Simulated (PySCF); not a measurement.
Intended: F3Ti, doublet, at a GFN2-xTB geometry (such geometries of metal compounds can be far from the true shape) (the multiplicity is a formal guess), M06L/def2-SVP run with PySCF.

PySCF was given this input:
```python
from pyscf import gto, scf, dft

mol = gto.Mole()
mol.atom = '''
    Ti   -0.00000000    0.00000000    0.00000000
    F    -1.42869175   -0.90303614    0.09992688
    F    -0.02387975    1.54953530   -0.68190165
    F     1.45257150   -0.64649916    0.58197477
'''
mol.basis = 'def2-svp'
mol.spin = 1
mol.verbose = 4
mol.charge = 1
mol.build()

mf = dft.UKS(mol)
mf.xc = 'm06l'
mf.kernel()
mf.analyze()
```

The log (banner, timings and long lists left out):

```
Traceback (most recent call last):
  File "input.py", line 14, in <module>
  File "site-packages/pyscf/gto/mole.py", line 2604, in build
  File "site-packages/pyscf/gto/mole.py", line 2392, in nelec
RuntimeError: Electron number 48 and spin 1 are not consistent
Note mol.spin = 2S = Nalpha - Nbeta, not 2S+1
```

Find the mistake and give the fix.

The charge was typed as 1. The program stops before any SCF cycle: `RuntimeError: Electron number 48 and spin 1 are not consistent`. Mend: charge=0.
```diff
 mol.spin = 1
-mol.charge = 1
 mol.build()
```
The mended run converges to -1148.78437 Eh.
